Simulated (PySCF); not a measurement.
PySCF input file for Ge(H)3(vinyl) (C2H6Ge), SMILES [CH](=C)[GeH3], PBE0/def2-TZVPD. Geometry optimised at r2SCAN-D4/def2-SVP.

```python
import numpy as np
from pyscf import gto, scf, dft, lo
from pyscf.data import radii
from pyscf.prop.polarizability import rks as pol

mol = gto.M(
    atom='''
    Ge    0.03791534   -0.71323072   -0.00000000
    C    -0.54702336    1.13580981    0.00000000
    C     0.29709809    2.17610230   -0.00000000
    H    -0.49185657   -1.44712739   -1.24347397
    H     1.57358383   -0.74217456   -0.00000000
    H    -0.49185655   -1.44712739    1.24347397
    H    -1.62786100    1.33441762    0.00000000
    H    -0.06146069    3.21296293    0.00000000
    H     1.38571187    2.04095915   -0.00000000
    ''',
    basis='def2-TZVPD',
    charge=0,
    spin=0,
    symmetry=True,
    max_memory=1600,
    verbose=4,
)
mf = dft.RKS(mol, xc='pbe0').density_fit(auxbasis='def2-universal-jkfit')
mf.grids.level = 3
mf.conv_tol = 1e-10
mf.max_cycle = 100
mf.kernel()
mf.analyze()

# [left out here: the lines that compute and print the populations, bond orders and multipoles]
```

Program output:

```
[...]
MO #115 (A' #79), energy= 1.56846276638195 occ= 0
MO #116 (A" #37), energy= 1.63239660554798 occ= 0
MO #117 (A' #80), energy= 1.72825087547226 occ= 0
MO #118 (A" #38), energy= 1.77939151784024 occ= 0
MO #119 (A" #39), energy= 1.85209166309297 occ= 0
MO #120 (A' #81), energy= 1.85884932560217 occ= 0
MO #121 (A" #40), energy= 1.86436563238916 occ= 0
MO #122 (A' #82), energy= 1.86963759151836 occ= 0
MO #123 (A' #83), energy= 1.88445547737287 occ= 0
MO #124 (A" #41), energy= 1.91586830833167 occ= 0
MO #125 (A' #84), energy= 1.92329142015555 occ= 0
MO #126 (A' #85), energy= 1.93697040740901 occ= 0
MO #127 (A" #42), energy= 1.98564723574476 occ= 0
MO #128 (A' #86), energy= 2.00428871007106 occ= 0
MO #129 (A" #43), energy= 2.02474559612843 occ= 0
MO #130 (A' #87), energy= 2.03502044800092 occ= 0
MO #131 (A' #88), energy= 2.11952950880146 occ= 0
MO #132 (A" #44), energy= 2.18534195778785 occ= 0
MO #133 (A' #89), energy= 2.25028357786606 occ= 0
MO #134 (A' #90), energy= 2.36982676411531 occ= 0
MO #135 (A' #91), energy= 2.40822344374831 occ= 0
MO #136 (A' #92), energy= 2.43946815628839 occ= 0
MO #137 (A' #93), energy= 2.51171890383864 occ= 0
MO #138 (A" #45), energy= 2.5248706674243 occ= 0
MO #139 (A' #94), energy= 2.54262556855041 occ= 0
MO #140 (A' #95), energy= 2.63500213666116 occ= 0
MO #141 (A" #46), energy= 2.65605886534721 occ= 0
MO #142 (A' #96), energy= 2.68262143693478 occ= 0
MO #143 (A' #97), energy= 2.7339485090706 occ= 0
MO #144 (A" #47), energy= 2.76620381992395 occ= 0
MO #145 (A' #98), energy= 2.7683036724687 occ= 0
MO #146 (A' #99), energy= 2.82310012232652 occ= 0
MO #147 (A' #100), energy= 2.85295221679363 occ= 0
MO #148 (A' #101), energy= 2.86389664301129 occ= 0
MO #149 (A" #48), energy= 2.8774436231944 occ= 0
MO #150 (A' #102), energy= 2.95118159271816 occ= 0
MO #151 (A" #49), energy= 2.95876128416852 occ= 0
MO #152 (A' #103), energy= 2.96456103836466 occ= 0
MO #153 (A" #50), energy= 2.99240731719788 occ= 0
MO #154 (A' #104), energy= 3.06060075755102 occ= 0
MO #155 (A" #51), energy= 3.07297361939455 occ= 0
MO #156 (A' #105), energy= 3.1247253894733 occ= 0
MO #157 (A" #52), energy= 3.15427952065161 occ= 0
MO #158 (A" #53), energy= 3.18473227089183 occ= 0
MO #159 (A" #54), energy= 3.25137521053796 occ= 0
MO #160 (A' #106), energy= 3.25255719344219 occ= 0
MO #161 (A' #107), energy= 3.29387583594828 occ= 0
MO #162 (A" #55), energy= 3.40279561097054 occ= 0
MO #163 (A' #108), energy= 3.40410643596538 occ= 0
MO #164 (A' #109), energy= 3.47425657097977 occ= 0
MO #165 (A" #56), energy= 3.49403812747648 occ= 0
MO #166 (A' #110), energy= 3.53118899586573 occ= 0
MO #167 (A" #57), energy= 3.70668402669093 occ= 0
MO #168 (A' #111), energy= 3.71135908006116 occ= 0
MO #169 (A' #112), energy= 3.78807565763081 occ= 0
MO #170 (A' #113), energy= 4.1602021329795 occ= 0
MO #171 (A' #114), energy= 4.30540587356468 occ= 0
MO #172 (A" #58), energy= 4.38310166104823 occ= 0
MO #173 (A' #115), energy= 4.40781833002139 occ= 0
MO #174 (A" #59), energy= 4.47459412641845 occ= 0
MO #175 (A' #116), energy= 4.49656512491669 occ= 0
MO #176 (A' #117), energy= 4.62025357243422 occ= 0
MO #177 (A' #118), energy= 4.70661461802876 occ= 0
MO #178 (A' #119), energy= 4.84339876160029 occ= 0
MO #179 (A' #120), energy= 5.02497478512048 occ= 0
MO #180 (A' #121), energy= 6.14392195380027 occ= 0
MO #181 (A' #122), energy= 22.3224956420196 occ= 0
MO #182 (A' #123), energy= 22.7927402908224 occ= 0
 ** Mulliken pop on meta-lowdin orthogonal AOs  **
 ** Mulliken pop  **
pop of  0 Ge 1s           1.99998
pop of  0 Ge 2s           1.99969
pop of  0 Ge 3s           1.99900
pop of  0 Ge 4s           1.13540
pop of  0 Ge 5s           0.00299
pop of  0 Ge 6s           0.00105
pop of  0 Ge 7s           0.00034
pop of  0 Ge 2px          1.99995
pop of  0 Ge 2py          1.99995
pop of  0 Ge 2pz          1.99995
pop of  0 Ge 3px          1.99983
pop of  0 Ge 3py          1.99981
pop of  0 Ge 3pz          1.99983
pop of  0 Ge 4px          0.84709
pop of  0 Ge 4py          0.75216
pop of  0 Ge 4pz          0.86858
pop of  0 Ge 5px          0.00606
pop of  0 Ge 5py          0.00602
pop of  0 Ge 5pz          0.00587
pop of  0 Ge 6px          0.00015
pop of  0 Ge 6py          0.00016
pop of  0 Ge 6pz          0.00014
pop of  0 Ge 3dxy         1.99933
pop of  0 Ge 3dyz         1.99914
pop of  0 Ge 3dz^2        1.99916
pop of  0 Ge 3dxz         1.99933
pop of  0 Ge 3dx2-y2      1.99902
pop of  0 Ge 4dxy         0.00115
pop of  0 Ge 4dyz         0.00356
pop of  0 Ge 4dz^2        0.00249
pop of  0 Ge 4dxz         0.00148
pop of  0 Ge 4dx2-y2      0.00300
pop of  0 Ge 5dxy         0.00040
pop of  0 Ge 5dyz         0.00126
pop of  0 Ge 5dz^2        0.00080
pop of  0 Ge 5dxz         0.00050
pop of  0 Ge 5dx2-y2      0.00078
pop of  0 Ge 6dxy         0.00036
pop of  0 Ge 6dyz         0.00031
pop of  0 Ge 6dz^2        0.00021
pop of  0 Ge 6dxz         0.00013
pop of  0 Ge 6dx2-y2      0.00044
pop of  0 Ge 7dxy         0.00030
pop of  0 Ge 7dyz         0.00027
pop of  0 Ge 7dz^2        0.00011
pop of  0 Ge 7dxz         0.00003
pop of  0 Ge 7dx2-y2      0.00024
pop of  0 Ge 4f-3         0.00008
pop of  0 Ge 4f-2         0.00008
pop of  0 Ge 4f-1         0.00073
pop of  0 Ge 4f+0         0.00002
pop of  0 Ge 4f+1         0.00044
pop of  0 Ge 4f+2         0.00009
pop of  0 Ge 4f+3         0.00058
pop of  1 C 1s            1.99991
pop of  1 C 2s            1.06220
pop of  1 C 3s            0.00245
pop of  1 C 4s            0.00119
pop of  1 C 5s            0.00029
pop of  1 C 6s            0.00036
pop of  1 C 2px           1.10546
pop of  1 C 2py           1.12600
pop of  1 C 2pz           0.98914
pop of  1 C 3px           0.00267
pop of  1 C 3py           0.00231
pop of  1 C 3pz           0.00232
pop of  1 C 4px           0.00064
pop of  1 C 4py           0.00089
pop of  1 C 4pz           0.00027
pop of  1 C 3dxy          0.00127
pop of  1 C 3dyz          0.00040
pop of  1 C 3dz^2         0.00209
pop of  1 C 3dxz          0.00048
pop of  1 C 3dx2-y2       0.00074
pop of  1 C 4dxy          0.00051
pop of  1 C 4dyz          0.00012
pop of  1 C 4dz^2         0.00015
pop of  1 C 4dxz          0.00011
pop of  1 C 4dx2-y2       0.00086
pop of  1 C 5dxy          0.00052
pop of  1 C 5dyz          0.00040
pop of  1 C 5dz^2         0.00018
pop of  1 C 5dxz          0.00016
pop of  1 C 5dx2-y2       0.00014
pop of  1 C 4f-3          0.00031
pop of  1 C 4f-2          0.00001
pop of  1 C 4f-1          0.00035
pop of  1 C 4f+0          0.00024
pop of  1 C 4f+1          0.00040
pop of  1 C 4f+2          0.00001
pop of  1 C 4f+3          0.00068
pop of  2 C 1s            1.99991
pop of  2 C 2s            1.03239
pop of  2 C 3s            0.00310
pop of  2 C 4s            0.00061
pop of  2 C 5s            0.00016
pop of  2 C 6s            0.00011
pop of  2 C 2px           1.10163
pop of  2 C 2py           1.09374
pop of  2 C 2pz           0.97628
pop of  2 C 3px           0.00343
pop of  2 C 3py           0.00301
pop of  2 C 3pz           0.00188
pop of  2 C 4px           0.00047
pop of  2 C 4py           0.00083
pop of  2 C 4pz           0.00035
pop of  2 C 3dxy          0.00180
pop of  2 C 3dyz          0.00059
pop of  2 C 3dz^2         0.00205
pop of  2 C 3dxz          0.00027
pop of  2 C 3dx2-y2       0.00094
pop of  2 C 4dxy          0.00015
pop of  2 C 4dyz          0.00012
pop of  2 C 4dz^2         0.00010
pop of  2 C 4dxz          0.00002
pop of  2 C 4dx2-y2       0.00067
pop of  2 C 5dxy          0.00017
pop of  2 C 5dyz          0.00036
pop of  2 C 5dz^2         0.00016
pop of  2 C 5dxz          0.00001
pop of  2 C 5dx2-y2       0.00027
pop of  2 C 4f-3          0.00030
pop of  2 C 4f-2          0.00000
pop of  2 C 4f-1          0.00038
pop of  2 C 4f+0          0.00021
pop of  2 C 4f+1          0.00039
pop of  2 C 4f+2          0.00000
pop of  2 C 4f+3          0.00080
pop of  3 H 1s            1.05542
pop of  3 H 2s            0.00295
pop of  3 H 3s            0.00047
pop of  3 H 2px           0.00044
pop of  3 H 2py           0.00062
pop of  3 H 2pz           0.00139
pop of  3 H 3px           0.00071
pop of  3 H 3py           0.00067
pop of  3 H 3pz           0.00044
pop of  4 H 1s            1.05536
pop of  4 H 2s            0.00274
pop of  4 H 3s            0.00037
pop of  4 H 2px           0.00191
pop of  4 H 2py           0.00020
pop of  4 H 2pz           0.00022
pop of  4 H 3px           0.00027
pop of  4 H 3py           0.00069
pop of  4 H 3pz           0.00072
pop of  5 H 1s            1.05542
pop of  5 H 2s            0.00295
pop of  5 H 3s            0.00047
pop of  5 H 2px           0.00044
pop of  5 H 2py           0.00062
pop of  5 H 2pz           0.00139
pop of  5 H 3px           0.00071
pop of  5 H 3py           0.00067
pop of  5 H 3pz           0.00044
pop of  6 H 1s            0.86703
pop of  6 H 2s            0.00419
pop of  6 H 3s            0.00225
pop of  6 H 2px           0.00093
pop of  6 H 2py           0.00032
pop of  6 H 2pz           0.00064
pop of  6 H 3px           0.00030
pop of  6 H 3py           0.00083
pop of  6 H 3pz           0.00041
pop of  7 H 1s            0.86796
pop of  7 H 2s            0.00447
pop of  7 H 3s            0.00230
pop of  7 H 2px           0.00039
pop of  7 H 2py           0.00090
pop of  7 H 2pz           0.00070
pop of  7 H 3px           0.00082
pop of  7 H 3py           0.00034
pop of  7 H 3pz           0.00038
pop of  8 H 1s            0.87255
pop of  8 H 2s            0.00408
pop of  8 H 3s            0.00229
pop of  8 H 2px           0.00098
pop of  8 H 2py           0.00029
pop of  8 H 2pz           0.00072
pop of  8 H 3px           0.00026
pop of  8 H 3py           0.00085
pop of  8 H 3pz           0.00045
 [note: PySCF takes these on meta-Lowdin orbitals]
 ** Mulliken atomic charges  **
charge of    0Ge =      0.36018
charge of    1C =     -0.30621
charge of    2C =     -0.22764
charge of    3H =     -0.06311
charge of    4H =     -0.06248
charge of    5H =     -0.06311
charge of    6H =      0.12311
charge of    7H =      0.12174
charge of    8H =      0.11753
Dipole moment(X, Y, Z, Debye): -0.12271,  0.55306, -0.00000
Mulliken charges [-0.1404 -0.03   -0.5798  0.0663  0.0426  0.0663  0.2154  0.1753  0.1845] spin [0. 0. 0. 0. 0. 0. 0. 0. 0.]
lowdin charges [ 0.755  -0.4351 -0.1242 -0.1145 -0.101  -0.1145  0.0392  0.0525  0.0427] spin [0. 0. 0. 0. 0. 0. 0. 0. 0.]
meta_lowdin charges [ 0.3602 -0.3062 -0.2276 -0.0631 -0.0625 -0.0631  0.1231  0.1217  0.1175] spin [0. 0. 0. 0. 0. 0. 0. 0. 0.]
IAO charges [ 0.4863 -0.3859 -0.2858 -0.0901 -0.089  -0.0901  0.1541  0.1532  0.1471] spin [0. 0. 0. 0. 0. 0. 0. 0. 0.]
bond order Ge1-C2: Mayer 0.788, Wiberg (Lowdin) 1.116
bond order Ge1-C3: Mayer 0.166, Wiberg (Lowdin) 0.335
bond order C2-C3: Mayer 1.961, Wiberg (Lowdin) 2.237
bond order Ge1-H4: Mayer 0.925, Wiberg (Lowdin) 0.905
bond order C2-H4: Mayer 0.005, Wiberg (Lowdin) 0.164
bond order Ge1-H5: Mayer 0.944, Wiberg (Lowdin) 0.882
bond order C2-H5: Mayer -0.003, Wiberg (Lowdin) 0.168
bond order H4-H5: Mayer 0.012, Wiberg (Lowdin) 0.119
bond order Ge1-H6: Mayer 0.925, Wiberg (Lowdin) 0.905
bond order C2-H6: Mayer 0.005, Wiberg (Lowdin) 0.164
bond order H4-H6: Mayer 0.009, Wiberg (Lowdin) 0.124
bond order H5-H6: Mayer 0.012, Wiberg (Lowdin) 0.119
bond order Ge1-H7: Mayer -0.003, Wiberg (Lowdin) 0.134
bond order C2-H7: Mayer 0.917, Wiberg (Lowdin) 0.901
bond order C3-H7: Mayer -0.005, Wiberg (Lowdin) 0.261
bond order C2-H8: Mayer 0.049, Wiberg (Lowdin) 0.253
bond order C3-H8: Mayer 0.951, Wiberg (Lowdin) 0.902
bond order C2-H9: Mayer -0.008, Wiberg (Lowdin) 0.256
bond order C3-H9: Mayer 0.959, Wiberg (Lowdin) 0.897
bond order H8-H9: Mayer 0.017, Wiberg (Lowdin) 0.121
dipole / D [-0.1227  0.5531 -0.    ] traceless quadrupole (Buckingham) / D A [[ 1.5956 -0.0358  0.    ]
 [-0.0358  1.757   0.    ]
 [ 0.      0.     -3.3526]]
ESP charges [ 0.166  -0.1276 -0.438  -0.0443 -0.0335 -0.0443  0.1403  0.1812  0.2002]
Isotropic polarizability 59.0195063462
Polarizability anisotropy 22.453363748
```

The run converged.

Cost: roughly 50 core-seconds.
